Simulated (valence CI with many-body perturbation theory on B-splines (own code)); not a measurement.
## Fm LXII: calculated level list

Method: relativistic CI+MBPT: three valence electrons over a frozen Dirac-Fock core [Kr], a basis of 7 s, 7 p, 8 d, 6 f, 4 g, 1 h functions for each j, with the one-electron correlation potential Σ1, the two-electron term Σ2, the three-electron term Σ3, Breit, model QED; selected CI, second order for the rest, scaled by the run's own slope (own B-spline code, finite nucleus).

No measured spectrum was set against this ion. As an estimate, large intervals hold to a few tenths of a per cent, small ones and those within an open d or f shell to about a per cent. The list stops below the first excitations out of the core. Only levels of the ground parity were solved; by the run's estimate the other parity begins above the list, which can be wrong where configurations are misplaced.

Levels 1 to 16 of 16, with energies above the lowest level, (4d3/2^3) J=3/2. "Leading %" is the weight of the configuration and term that name the level; weights of strongly mixed levels are sums over their largest components and can fall short, so below about 35 % the name and the second component can differ from the true leading terms, or belong to a minority configuration. In the jj column 3d3/2^4 stands for four electrons in 3d with j = 3/2. Lifetimes count E1, E2, E3, M1 and M2 decay at the calculated energies, and are blank where another channel may lead or the interval is too uncertain; long ones can be off by a factor of two.

| No. | Configuration | Term | J | E (cm⁻¹) | Leading % | Leading jj | Lifetime |
| --- | --- | --- | --- | --- | --- | --- | --- |
| 1 | 4d3 | 2D | 3/2 | 0 | 43 | 4d3/2^3 (100 %) |  |
| 2 | 4d3 | 4F | 5/2 | 686940 | 78 | 4d3/2^2 4d5/2 (100 %) | 145 ns |
| 3 | 4d3 | 4P | 3/2 | 712740 | 38 | 4d3/2^2 4d5/2 (100 %) | 186 ns |
| 4 | 4d3 | 2H | 9/2 | 737070 | 50 | 4d3/2^2 4d5/2 (100 %) |  |
| 5 | 4d3 | 2G | 7/2 | 739740 | 51 | 4d3/2^2 4d5/2 (99 %) | 102 μs |
| 6 | 4d3 | 4P | 1/2 | 740210 | 55 | 4d3/2^2 4d5/2 (100 %) | 502 ns |
| 7 | 4d3 | 2D | 5/2 | 857160 | 52 | 4d3/2^2 4d5/2 (99 %) | 2.25 μs |
| 8 | 4d3 | 4F | 7/2 | 1415500 | 73 | 4d3/2 4d5/2^2 (100 %) | 86.5 ns |
| 9 | 4d3 | 4F | 9/2 | 1442300 | 47 | 4d3/2 4d5/2^2 (100 %) | 146 ns |
| 10 | 4d3 | 4P | 3/2 | 1462100 | 40 | 4d3/2 4d5/2^2 (100 %) | 80.2 ns |
| 11 | 4d3 | 2P | 1/2 | 1477300 | 55 | 4d3/2 4d5/2^2 (100 %) | 118 ns |
| 12 | 4d3 | 4P | 5/2 | 1477800 | 49 | 4d3/2 4d5/2^2 (99 %) | 136 ns |
| 13 | 4d3 | 2H | 11/2 | 1487500 | 100 | 4d3/2 4d5/2^2 (100 %) | 388 ns |
| 14 | 4d3 | 2F | 7/2 | 1527200 | 73 | 4d3/2 4d5/2^2 (100 %) | 306 ns |
| 15 | 4d3 | 2F | 5/2 | 1529600 | 46 | 4d3/2 4d5/2^2 (99 %) | 235 ns |
| 16 | 4d3 | 2D | 3/2 | 1627500 | 85 | 4d3/2 4d5/2^2 (99 %) | 185 ns |

The ionisation energy to 4d2 3F_2 of the next ion comes out as 4071.8 eV (NIST: 4070 ± 12 eV (theoretical)). All 16 levels together are meant to be complete up to 1687000 cm⁻¹.

Timing: the calculation behind this took 39 s (wall time) on one thread of Arm Neoverse V1. The host was shared, so the time is rough.
